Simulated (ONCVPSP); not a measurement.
Building the ONCV potential for polonium (Po) (PBE, scalar-relativistic).

ONCVPSP 4.0.1 input, shortened (lines: element, Z, core and valence counts, functional; n l f; lmax; l rc ep ncon nbas qcut; lloc lpopt rc5 dvloc0; l nproj debl; icmod fcfact rcfact), PBE, scalar-relativistic:

```
  Po 84.00   10    5        4      upf
    1    0    2.00
    2    0    2.00
    2    1    6.00
    3    0    2.00
    3    1    6.00
    3    2   10.00
    4    0    2.00
    4    1    6.00
    4    2   10.00
    4    3   14.00
    5    0    2.00
    5    1    6.00
    5    2   10.00
    6    0    2.00
    6    1    4.00
    3
    0    1.20    0.00    5   10   12.90
    1    1.70    0.00    4    8    7.90
    2    1.65    0.00    4    9    9.60
    3    1.65    0.28    5    9    7.30
    4    5    0.90   -1.00
    0    3    1.20
    1    2    3.90
    2    1    1.80
    3    2    1.10
    3    3.00    1.60
```

All-electron outer shells of the reference configuration (PBE, scalar-relativistic, ld1.x):

```tsv
shell	level (eV)	outermost node (bohr)	outermost maximum (bohr)
4d	-458.93	0.18	0.38
4f	-173.13	–	0.34
5s	-171.91	0.43	0.76
5p	-106.19	0.47	0.83
5d	-33.23	0.50	0.99
6s	-16.91	0.96	1.79
6p	-5.62	1.11	2.30
```

(1) Is a potential produced?

Answers

(1) No. ONCVPSP 4.0.1 stopped with "ERROR pspot: first pseudo wave function has node, program will stop": the optimised pseudo-wave of the first projector has a node, so the radial equation cannot be inverted for a potential. It happened in the s channel.

Cost: the ONCVPSP run behind this lasted 0.43 s of wall time on one thread (processor not recorded).
